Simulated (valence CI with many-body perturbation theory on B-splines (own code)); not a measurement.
**Energy levels of Sg⁺**

Computed by valence CI with perturbative core correlation (CI+MBPT): five valence electrons over a frozen Dirac-Fock core [Rn] 5f14, radial functions for each j: 7 s, 7 p, 8 d, 6 f, 4 g, 1 h, with the one-electron correlation potential Σ1, the two-electron term Σ2, the three-electron term Σ3, Breit, model QED; selected CI, second order for the rest, scaled by the run's own slope (own B-spline code, finite nucleus).

With an open or low-lying d shell, typical errors are a few hundred cm⁻¹, and configurations can be misplaced against each other by 1,000 to 3,000. Among the levels kept, up to 1800 cm⁻¹ of a level comes from second order outside the variational space, and about a tenth of that is noise between levels of different J, which matters for small intervals.

Levels 1 to 34 of 34, with energies above the lowest level, (6d3/2^3 7s^2) J=3/2. "Leading %" is the weight of the configuration and term that name the level; weights of strongly mixed levels are sums over their largest components and can fall short, so below about 35 % the name and the second component can differ from the true leading terms, or belong to a minority configuration. In the jj column 3d3/2^4 stands for four electrons in 3d with j = 3/2.

```csv
No.,Configuration,Term,J,E (cm⁻¹),Leading %,g,Second component,Leading jj
1,6d3 7s2,4F,3/2,0.0,59,0.587,22 % 6d3 7s2 2D,6d3/2^3 7s^2 (77 %)
2,6d4 7s,4P,1/2,4924,34,2.738,34 % 6d4 7s 6D,6d3/2^4 7s (52 %)
3,6d3 7s2,4F,5/2,7009,77,1.052,9 % 6d3 7s2 2D,6d3/2^2 6d5/2 7s^2 (83 %)
4,6d3 7s2,4P,3/2,8591,30,1.553,21 % 6d4 7s 6D,6d3/2^2 6d5/2 7s^2 (47 %)
5,6d3 7s2,4F,7/2,11124,56,1.146,22 % 6d3 7s2 2G,6d3/2^2 6d5/2 7s^2 (63 %)
6,6d4 7s,6D,3/2,12749,60,1.632,10 % 6d3 7s2 4P,6d3/2^3 6d5/2 7s (37 %)
7,6d4 7s,6D,1/2,13072,41,2.532,31 % 6d3 7s2 4P,6d3/2^2 6d5/2 7s^2 (47 %)
8,6d3 7s2,2G,9/2,13154,34,1.176,32 % 6d3 7s2 4F,6d3/2^2 6d5/2 7s^2 (67 %)
9,6d4 7s,6D,5/2,14594,76,1.610,7 % 6d4 7s 4P,6d3/2^2 6d5/2^2 7s (54 %)
10,6d3 7s2,4P,5/2,17086,52,1.538,16 % 6d4 7s 4P,6d3/2 6d5/2^2 7s^2 (34 %)
11,6d4 7s,6D,7/2,17375,71,1.461,9 % 6d4 7s 4F,6d3/2^2 6d5/2^2 7s (46 %)
12,6d4 7s,6D,9/2,18349,40,1.313,21 % 6d4 7s 4F,6d3/2^3 6d5/2 7s (37 %)
13,6d3 7s2,2G,7/2,19203,36,1.091,28 % 6d3 7s2 4F,6d3/2 6d5/2^2 7s^2 (59 %)
14,6d3 7s2,2D,3/2,20607,32,1.129,17 % 6d3 7s2 4P,6d3/2 6d5/2^2 7s^2 (63 %)
15,6d3 7s2,2P,1/2,21555,39,1.147,20 % 6d4 7s 2P,6d3/2 6d5/2^2 7s^2 (55 %)
16,6d3 7s2,2D,5/2,21904,46,1.180,27 % 6d4 7s 2D,6d3/2 6d5/2^2 7s^2 (33 %)
17,6d3 7s2,4F,9/2,22730,31,1.249,31 % 6d3 7s2 2H,6d3/2 6d5/2^2 7s^2 (50 %)
18,6d3 7s2,2F,5/2,24840,34,0.937,14 % 6d4 7s 2F,6d3/2 6d5/2^2 7s^2 (31 %)
19,6d4 7s,4H,7/2,25424,43,0.872,19 % 6d4 7s 4G,6d3/2^3 6d5/2 7s (64 %)
20,6d4 7s,4P,1/2,25448,19,1.650,15 % 6d3 7s2 2P,6d3/2^4 7s (28 %)
21,6d3 7s2,2F,7/2,27206,37,1.106,22 % 6d4 7s 2F,6d3/2 6d5/2^2 7s^2 (50 %)
22,6d4 7s,4D,3/2,27460,32,0.910,29 % 6d4 7s 4F,6d3/2^3 6d5/2 7s (68 %)
23,6d4 7s,4H,9/2,27601,45,1.105,25 % 6d4 7s 4G,6d3/2^2 6d5/2^2 7s (49 %)
24,6d2 7s2 7p,4G°,5/2,27702,33,0.841,24 % 6d2 7s2 7p 2F°,6d3/2^2 7s^2 7p1/2 (68 %)
25,6d3 7s 7p,6G°,3/2,27818,47,0.325,23 % 6d3 7s 7p 4F°,6d3/2^3 7s 7p1/2 (64 %)
26,6d3 7s2,2H,11/2,27961,84,1.092,5 % 6d4 7s 2H,6d3/2 6d5/2^2 7s^2 (84 %)
27,6d4 7s,4G,5/2,28430,40,0.849,17 % 6d4 7s 4F,6d3/2^2 6d5/2^2 7s (39 %)
28,6d3 7s 7p,4D°,1/2,29169,16,0.528,13 % 6d2 7s2 7p 4D°,6d3/2^3 7s 7p1/2 (28 %)
29,6d4 7s,4H,11/2,31120,64,1.169,27 % 6d4 7s 4G,6d3/2^2 6d5/2^2 7s (90 %)
30,6d3 7s2,2G,9/2,31216,33,1.099,21 % 6d3 7s2 2H,6d5/2^3 7s^2 (55 %)
31,6d3 7s2,2P,3/2,31764,36,1.245,17 % 6d4 7s 4P,6d5/2^3 7s^2 (38 %)
32,6d4 7s,4G,7/2,31812,31,0.974,29 % 6d4 7s 4H,6d3/2^2 6d5/2^2 7s (61 %)
33,6d4 7s,4D,1/2,32310,44,1.010,14 % 6d4 7s 4P,6d3/2^2 6d5/2^2 7s (52 %)
34,6d4 7s,4D,5/2,32373,35,1.141,20 % 6d4 7s 4G,6d3/2^2 6d5/2^2 7s (63 %)
```

The ionisation energy to 6d3 7s 5F_1 of the next ion comes out as 16.711 eV (NIST: 17.1 ± 0.5 eV (semi-empirical)). All 34 levels together are meant to be complete up to 32925 cm⁻¹.

Time and hardware: the calculation behind this took 3.9 min (wall time) on one thread of Intel Xeon 6975P-C (Granite Rapids). The host was shared with other jobs.
